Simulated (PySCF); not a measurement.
Precursor series Ti CH3-H. Isolated molecules, 0 K electronic values unless said otherwise.

The charge on the central atom (meta-Löwdin) from two functionals at the same geometries (PBE-D3(BJ)/def2-SVP), both in PySCF: PBE-D3(BJ)/def2-TZVP and B3LYP-D3(BJ)/def2-TZVP. B3LYP has the VWN-RPA correlation part, as in Gaussian. 

| species | PBE-D3(BJ)/def2-TZVP (e) | B3LYP-D3(BJ)/def2-TZVP (e) |
|---|---|---|
| 0 of 4 CH3 replaced by H ([Ti(CH3)4]) | 1.21 | 1.30 |
| 1 of 4 CH3 replaced by H ([Ti(CH3)3(H)]) | 1.10 | 1.20 |
| 3 of 4 CH3 replaced by H ([Ti(CH3)(H)3]) | 0.97 | 1.06 |
| 4 of 4 CH3 replaced by H ([Ti(H)4]) | 0.92 | 1.02 |

Over these rows, drawn at random from the members with no instability flagged (it was tested for open shells, ions and some series alone), PBE minus B3LYP-D3(BJ): mean -0.10 e, from -0.10 e to -0.09 e.
